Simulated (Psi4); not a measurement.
The Psi4 input:
```
memory 2 GB

molecule {
0 2
C     0.00264829   -0.06828774   -0.33519194
C    -0.00792577    0.20437077    1.00315867
F     1.10369101   -0.18963354   -1.05085347
F    -1.08703009   -0.23997814   -1.05790539
N    -0.01689762    0.43571527    2.13871848
}

set {
  basis def2-svp
  reference uhf
  freeze_core true
}

energy('ccsd(t)')
print_variables()
```

Task: Estimate the coupled-cluster correlation energy (without the perturbative part) that Psi4 with CCSD(T)/def2-SVP returns for this input.

Result: -0.7576 Eh

Task: Estimate the MP2 correlation energy that CCSD(T)/def2-SVP returns for this input.

Result: -0.7249 Eh

Task: Predict the total energy from CCSD(T)/def2-SVP.

Result: -8966.1596 eV

Task: Give the number of basis functions at the level CCSD(T)/def2-SVP.

Result: 70

Task: Give the nuclear repulsion energy at the level CCSD(T)/def2-SVP.

Result: 148.3478 Eh

Task: Predict the SCF-reference <S^2> from CCSD(T)/def2-SVP.

Result: 0.961

These values belong to the state on which the SCF converged, which isn't shown to be the lowest.
